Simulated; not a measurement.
All-electron atom: La XXIV in [Ar] 3d10 4s2 4p4. Calculated with a radial shooting solver on a logarithmic mesh with Libxc functionals: non-relativistic Kohn-Sham, SCAN, spin-polarised, spherical densities, point nucleus; open shells are filled with parallel spins first (spin-orbit coupling, left out, can overturn this in heavy ions); meta-GGA in the generalised Kohn-Sham scheme; relativity is left out, which matters for an element this heavy.

Normalised radial functions P(r) = r R(r), r in bohr:

r	3d down	4s down
0.0008839	0.0000	0.0566
0.0009966	0.0000	0.0634
0.001133	0.0000	0.0715
0.001277	0.0000	0.0799
0.00144	0.0000	0.0893
0.001637	0.0000	0.1003
0.001845	0.0000	0.1117
0.002081	0.0001	0.1242
0.002365	0.0001	0.1388
0.002666	0.0001	0.1537
0.003006	0.0002	0.1699
0.003417	0.0002	0.1883
0.003852	0.0003	0.2068
0.004378	0.0005	0.2276
0.004936	0.0007	0.2479
0.005566	0.0010	0.2688
0.006326	0.0015	0.2911
0.007132	0.0021	0.3116
0.008042	0.0029	0.3310
0.00914	0.0042	0.3495
0.01031	0.0059	0.3636
0.01162	0.0083	0.3733
0.01321	0.0118	0.3772
0.01489	0.0164	0.3730
0.01679	0.0228	0.3593
0.01908	0.0320	0.3321
0.02151	0.0439	0.2929
0.02426	0.0599	0.2390
0.02757	0.0829	0.1642
0.03108	0.1116	0.0775
0.03505	0.1491	-0.0236
0.03983	0.2012	-0.1440
0.04491	0.2639	-0.2633
0.05104	0.3485	-0.3889
0.05755	0.4470	-0.4946
0.06489	0.5657	-0.5758
0.07375	0.7156	-0.6207
0.08315	0.8777	-0.6098
0.09375	1.0579	-0.5373
0.1066	1.2638	-0.3866
0.1201	1.4621	-0.1794
0.1355	1.6520	0.0760
0.154	1.8284	0.3711
0.1736	1.9532	0.6305
0.1957	2.0232	0.8293
0.2224	2.0238	0.9239
0.2508	1.9473	0.8674
0.2828	1.7976	0.6564
0.3214	1.5692	0.2772
0.3624	1.3109	-0.1774
0.4086	1.0351	-0.6636
0.4643	0.7509	-1.1196
0.5236	0.5170	-1.4164
0.595	0.3193	-1.5380
0.6709	0.1848	-1.4675
0.7564	0.0979	-1.2517
0.8597	0.0440	-0.9351
0.9694	0.0184	-0.6315
1.093	0.0065	-0.3767
1.242	0.0018	-0.1873
1.401	0.0005	-0.0835
1.579	0.0001	-0.0316
1.795	0.0000	-0.0092
2.024	0.0000	-0.0023

3d down: eigenvalue -1483.8 eV, 0 radial nodes, <r> = 0.256 bohr, 90 % of the charge inside 0.397 bohr. 4s down: eigenvalue -801.47 eV, 3 radial nodes at r = 0.0341, 0.131, 0.346 bohr, <r> = 0.620 bohr, 90 % of the charge inside 0.876 bohr.

Empty levels of this run are not shown, since the potential may be unsettled where no density lies.

Cost: the run behind this took 0.18 s (wall time) on one thread (processor not recorded).
